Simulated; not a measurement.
Two members of one family (Series CuX(THT)), computed with an electronic-structure code in the gas phase. The two geometries come from different levels. Binding counts from free atoms in the multiplicity of their measured ground term, without zero-point energy. Names give formal oxidation states. A dash marks a value that wasn't run or was left out as unsound. The structures are stationary points that may keep the symmetry of their start.

First: Cu(THT)(SH) (singlet, charge 0, B3LYP-D4/def2-SVP geometry).

```xyz
16

Cu   -2.1658    0.7590   -0.3194
S    -0.4676   -0.1783   -1.4489
C    -0.0665   -1.5672   -0.2628
C     1.1898   -1.1360    0.5064
C     1.1986    0.3946    0.5855
C     0.9128    0.8936   -0.8266
H     0.0795   -2.4857   -0.8488
H    -0.9371   -1.7006    0.3920
H     1.2061   -1.6008    1.5042
H     2.0888   -1.4802   -0.0299
H     0.4073    0.7510    1.2668
H     2.1614    0.7832    0.9556
H     0.5793    1.9392   -0.8752
H     1.7742    0.7580   -1.4975
S    -3.6440    1.6532    0.9664
H    -4.3167    2.2170   -0.0678
```

```tsv
level	HOMO (eV)	LUMO (eV)	gap (eV)	vertical IE (eV)	vertical triplet (eV)	binding per atom (eV)
PBE-D4/def2-SVP	-3.95	-1.10	2.85	–	–	3.99
PBE-D4/def2-TZVP	-4.41	-1.49	2.92	7.48	3.86	3.94
r2SCAN-D4/def2-TZVP	-4.58	-1.29	3.29	–	4.01	3.88
PBE0-D4/def2-SVP	-5.11	-0.16	4.95	–	–	3.92
PBE0-D4/def2-TZVP	-5.51	-0.56	4.95	7.57	4.17	3.88
```

Metal–donor distances: 2 × S 2.15 to 2.24 Å.

Second: Cu(THT)(CN) (singlet, charge 0, PBE-D4/def2-SVP geometry).

```xyz
16

Cu    0.6560    0.0515   -2.2534
S     1.5198   -0.3759   -0.2574
C     0.1871   -1.5103    0.4207
C    -0.6144   -0.6793    1.4308
C    -0.5881    0.7821    0.9646
C     0.8737    1.1041    0.6680
H     0.6899   -2.3886    0.8711
H    -0.4257   -1.8490   -0.4360
H    -1.6475   -1.0724    1.5211
H    -0.1450   -0.7553    2.4350
H    -1.1901    0.9042    0.0383
H    -1.0017    1.4719    1.7290
H     1.0281    1.9977    0.0344
H     1.4782    1.2058    1.5928
C    -0.1440    0.4336   -3.8681
N    -0.6764    0.6798   -4.8909
```

Question: What does the change do? Estimate second minus first.

Answer: 
```json
{"level": "PBE-D4/def2-SVP", "Δ HOMO (eV)": "-1.54", "Δ LUMO (eV)": "-0.53", "Δ gap (eV)": "1.01", "Δ vertical IE (eV)": "–", "Δ vertical triplet (eV)": "–", "Δ binding per atom (eV)": "0.40"}
{"level": "PBE-D4/def2-TZVP", "Δ HOMO (eV)": "-1.42", "Δ LUMO (eV)": "-0.51", "Δ gap (eV)": "0.91", "Δ vertical IE (eV)": "1.44", "Δ vertical triplet (eV)": "0.54", "Δ binding per atom (eV)": "0.39"}
{"level": "r2SCAN-D4/def2-TZVP", "Δ HOMO (eV)": "-1.33", "Δ LUMO (eV)": "-0.51", "Δ gap (eV)": "0.83", "Δ vertical IE (eV)": "–", "Δ vertical triplet (eV)": "0.39", "Δ binding per atom (eV)": "0.33"}
{"level": "PBE0-D4/def2-SVP", "Δ HOMO (eV)": "-1.84", "Δ LUMO (eV)": "-0.49", "Δ gap (eV)": "1.35", "Δ vertical IE (eV)": "–", "Δ vertical triplet (eV)": "–", "Δ binding per atom (eV)": "0.36"}
{"level": "PBE0-D4/def2-TZVP", "Δ HOMO (eV)": "-1.72", "Δ LUMO (eV)": "-0.48", "Δ gap (eV)": "1.25", "Δ vertical IE (eV)": "1.55", "Δ vertical triplet (eV)": "0.45", "Δ binding per atom (eV)": "0.35"}
```

Metal–donor distances: 1 × S 2.22 Å, 1 × C 1.84 Å.

Wall times with 16 atoms in the input: PBE-D4/def2-SVP single point (3 runs), 2.4 to 4.8 s each; PBE0-D4/def2-SVP single point (3 runs), 3.3 to 14 s each; PBE-D4/def2-TZVP single point (6 runs), 4.6 to 14 s each; PBE-D4/def2-SVP relaxation, 16 s; r2SCAN-D4/def2-TZVP single point (4 runs), 11 to 61 s each; B3LYP-D4/def2-SVP relaxation, 23 s; PBE0-D4/def2-TZVP single point (6 runs), 8.5 s to 2.2 min each. They ran on 4 threads of AMD EPYC 7B13 or Arm Neoverse V2. Launch command of the longest: `dft run in.yaml --threads 4 --pin off --events-out ev --progress --plain --max-ram 4787MiB`. This isn't a like-for-like benchmark. The hosts were shared with other jobs. The program was a development build.
